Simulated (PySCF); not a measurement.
# [Nd(OCH3)2]+ at several levels of theory

Computed with PySCF 2.14.0 (density fitting, no spin-orbit coupling) at the geometry relaxed with PBE0:

```xyz
11
[Nd(OCH3)2]+ (singlet in the valence; each metal's 4f electrons, 3 of them, lie in its core potential, out of spins and levels)
Nd    0.0000    0.0000   -1.0442
O     1.6255    0.0000    0.1363
C     2.5771    0.0000    1.1702
H     3.5946    0.0000    0.7482
H     2.4579    0.8939    1.8026
H     2.4579   -0.8939    1.8026
O    -1.6255    0.0000    0.1363
C    -2.5771    0.0000    1.1702
H    -3.5946    0.0000    0.7482
H    -2.4579   -0.8939    1.8026
H    -2.4579    0.8939    1.8026
```

| level | basis | state | HOMO (eV) | gap (eV) | charge on Nd1 (e) | population of f-type functions on Nd1 (polarisation alone where 4f lies in the core) | dipole about the centre of mass (D) | largest force component (eV/Å) |
| --- | --- | --- | --- | --- | --- | --- | --- | --- |
| PBE0 | Nd lcecp-1-SVP with ECP49, O def2-SVP, C def2-SVP, H def2-SVP | singlet | -11.95 | 5.55 | 1.39 | 0.10 | 3.24 | 0.02 |
| BP86 | the same | singlet | -10.61 | 3.66 | 1.23 | 0.09 | 2.67 | 0.54 |
| revPBE | the same | singlet | -10.47 | 3.44 | 1.24 | 0.09 | 2.73 | 0.67 |

In the lcecp rows the 4f levels are missing from HOMO and gap, and the state counts the valence alone.

Charges are Mulliken's, which hang on the basis. The relaxation used the grid (50, 194), these runs (75, 302) or, all-electron (x2c bases, spin-free X2C Hamiltonian), (99, 590).

Q: What does PBE0 with Nd lcecp-1-TZVP with ECP49, O def2-TZVP, C def2-TZVP, H def2-TZVP give here?

A: state singlet, HOMO (eV) -11.96, gap (eV) 5.58, charge on Nd1 (e) 1.73, population of f-type functions on Nd1 (polarisation alone where 4f lies in the core) 0.11, dipole about the centre of mass (D) 3.47, largest force component (eV/Å) 0.36. Time: 23 s on 2 threads of Arm Neoverse V1, on a shared host, from free ions and atoms.

In the first row's basis the gap widens with exact exchange: 3.4 to 3.7 eV for revPBE, BP86 (none); 5.6 eV for PBE0 (a fixed share).

A frequency check found unstable modes (2, the lowest at -35 cm⁻¹), so the relaxed geometry is a saddle point, or these are noise. An lcecp potential fixes the number of 4f electrons, so in runs with it no electron can move into or out of that shell.
